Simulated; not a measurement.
In4+, 45 electrons, occupied as [Kr] 4d9. Method: Dirac Kohn-Sham, PBEsol, spin-unpolarised, spherical densities, point nucleus; open shells fill j = l - 1/2 first; computed with a radial shooting solver on a logarithmic mesh with Libxc functionals.

Normalised radial functions P(r) = r R(r) (large component), r in bohr:

| r | 4s1/2 | 4p3/2 | 4d3/2 |
|---|---|---|---|
| 0.004819 | 0.1856 | 0.0128 | 0.0002 |
| 0.007364 | 0.2387 | 0.0276 | 0.0006 |
| 0.01125 | 0.2804 | 0.0578 | 0.0019 |
| 0.0172 | 0.2775 | 0.1147 | 0.0057 |
| 0.02628 | 0.1800 | 0.2100 | 0.0170 |
| 0.04015 | -0.0500 | 0.3373 | 0.0474 |
| 0.06086 | -0.3456 | 0.4310 | 0.1179 |
| 0.093 | -0.4629 | 0.3417 | 0.2576 |
| 0.1421 | -0.0741 | -0.0731 | 0.4485 |
| 0.2172 | 0.5976 | -0.5860 | 0.5387 |
| 0.3318 | 0.5242 | -0.4820 | 0.2619 |
| 0.5071 | -0.6031 | 0.4726 | -0.4150 |
| 0.7748 | -1.2783 | 1.1857 | -0.9797 |
| 1.184 | -0.7470 | 0.8516 | -0.9169 |
| 1.809 | -0.1590 | 0.2513 | -0.4564 |
| 2.765 | -0.0097 | 0.0254 | -0.1088 |
| 4.191 | -0.0001 | 0.0006 | -0.0092 |
| 6.404 | 0.0000 | 0.0000 | -0.0001 |

4s1/2: eigenvalue -167.57 eV, 3 radial nodes at r = 0.0372, 0.149, 0.414 bohr, <r> = 0.844 bohr, 90 % of the charge inside 1.22 bohr. 4p3/2: eigenvalue -123.71 eV, 2 radial nodes at r = 0.134, 0.422 bohr, <r> = 0.922 bohr, 90 % of the charge inside 1.35 bohr. 4d3/2: eigenvalue -65.614 eV, 1 radial node at r = 0.399 bohr, <r> = 1.10 bohr, 90 % of the charge inside 1.69 bohr.

The calculation behind this took 0.12 s of wall time on one thread (processor not recorded).
